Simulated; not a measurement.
Rf5+, configuration [Rn] 5f13 (the NIST ground configuration).

Method: scalar-relativistic Kohn-Sham, SCAN, spin-polarised, spherical densities, finite nucleus; open shells are filled with parallel spins first (spin-orbit coupling, left out, can overturn this in heavy ions); meta-GGA in the generalised Kohn-Sham scheme; Fermi nuclear charge, rms radius 5.95 fm (estimated from 0.836 A^(1/3) + 0.57 fm); computed with a radial shooting solver on a logarithmic mesh with Libxc functionals.

Energy parts (hartree):
part                       energy
total                 -38461.3729
kinetic                48109.8291
electron-nucleus      -99791.7671
Hartree                13812.4441
exchange-correlation    -591.8790

Orbitals (lengths in bohr, moments of r in powers of bohr; <r^-3> diverges for s and p1/2; r(90%) holds 90 % of the orbital's charge):
orbital  occ.  eigenvalue (hartree)   <1/r>  r(90%)  <r^-3>
1s up       1             -5801.323   156.3  0.0211       -
1s down     1             -5801.323   156.3  0.0211       -
2s up       1             -1143.348   36.96  0.0741       -
2s down     1             -1143.347   36.96  0.0741       -
2p up       3             -901.1713   28.36  0.0751   81730
2p down     3             -901.1708   28.36  0.0751   81730
3s up       1             -301.9240   13.41   0.180       -
3s down     1             -301.9184   13.41   0.180       -
3p up       3             -236.3052   11.05   0.194   20850
3p down     3             -236.2985   11.05   0.194   20850
3d up       5             -189.8425   10.07   0.184    2026
3d down     5             -189.8362   10.07   0.184    2026
4s up       1             -84.24223   5.871   0.373       -
4s down     1             -84.23752   5.870   0.373       -
4p up       3             -62.88302   4.970   0.414    5844
4p down     3             -62.87912   4.970   0.414    5844
4d up       5             -45.09026   4.469   0.437   530.5
4d down     5             -45.08541   4.469   0.437   530.5
4f up       7             -27.62214   4.122   0.436   123.2
4f down     7             -27.61415   4.122   0.436   123.2
5s up       1             -21.66471   2.732   0.740       -
5s down     1             -21.63680   2.734   0.739       -
5p up       3             -14.75743   2.302   0.848    1550
5p down     3             -14.72137   2.304   0.847    1553
5d up       5              -8.51354   1.951   0.990   121.4
5d down     5              -8.47615   1.952   0.990   121.4
5f up       7              -2.79459   1.449    1.40   17.34
5f down     6              -2.76503   1.445    1.40   17.26
6s up       1              -4.90929   1.184    1.60       -
6s down     1              -4.89311   1.181    1.60       -
6p up       3              -3.23936  0.9259    1.98   259.6
6p down     3              -3.22885  0.9248    1.98   258.7

The highest occupied level is 5f down at -75.240 eV. For comparison, the ionisation energy in NIST's Atomic Spectra Database is 77 eV (theoretical). In exact Kohn-Sham theory the highest level is minus the ionisation energy, but local and semilocal functionals leave it too shallow, through self-interaction and a potential that decays too fast; potentials with the right tail come closer. Spin moment in Bohr magnetons: 1. The density falls to 0.001 e/bohr^3 at r = 2.93 bohr. The spin density at the nucleus is -10.70 e/bohr^3 (1s 0.06, 2s -2.14, 3s -8.56, 4s 9.62, 5s -45.13, 6s 35.45).

Timing: the run behind this took 0.32 s on one thread (processor not recorded).
